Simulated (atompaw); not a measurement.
Plane-wave convergence, PAW (atompaw) potential for erbium (Er)

atompaw 4.2.0.5 input, output lines left out:

```
Er 68
LDA-PW scalarrelativistic loggrid 2001 logderivrange -6 5 276
6 6 5 4 0 0
6 1 0
5 2 1
4 3 11
0 0 0
c
c
c
c
v
v
c
c
c
v
v
c
c
v
c
3
2.45 2.02 2.25 1.95
n
n
y
1.45
n
y
0.05
n
bloechl besselshape
4 0 troulliermartins
```

The pseudo-atom Hamiltonian at the reference potential is diagonalised in spherical Bessel functions j_l(qr) that vanish at 20 bohr, with q² up to the cutoff. All-electron valence levels (Ry): 5s -4.1273, 6s -0.3349, 5p -2.1958, 6p -0.1021, 5d -0.1656.

Problem. How do the lowest levels (Ry) of each channel move with the cutoff, and are there ghosts?

Solution.

```
cutoff (Ry)     s #1     s #2    s #3     p #1     p #2     d #1    d #2    f #1  Σ f·Δε (mRy)
          8  -3.9926  -0.3264  0.0014  -1.7897  -0.0784  -0.0717  0.0613  0.1001        2817.0
         12  -4.1125  -0.3339  0.0004  -2.0804  -0.0950  -0.1238  0.0556  0.1001         766.3
         21  -4.1232  -0.3346  0.0003  -2.1930  -0.1018  -0.1628  0.0528  0.1001          28.6
         30  -4.1259  -0.3347  0.0003  -2.1952  -0.1020  -0.1655  0.0526  0.1001           7.5
         45  -4.1273  -0.3349  0.0002  -2.1958  -0.1021  -0.1656  0.0526  0.1001           0.5
         55  -4.1273  -0.3349  0.0002  -2.1958  -0.1021  -0.1656  0.0526  0.1001           0.1
        400  -4.1273  -0.3349  0.0002  -2.1959  -0.1021  -0.1656  0.0526  0.1001           0.0
```

Result: no extra level below or beside the all-electron valence levels (s, p, d, f tested); 10 mRy is reached at 30 Ry and 1 mRy at 45 Ry.

The atompaw run behind this took 47 s (wall time) on one thread (processor not recorded).
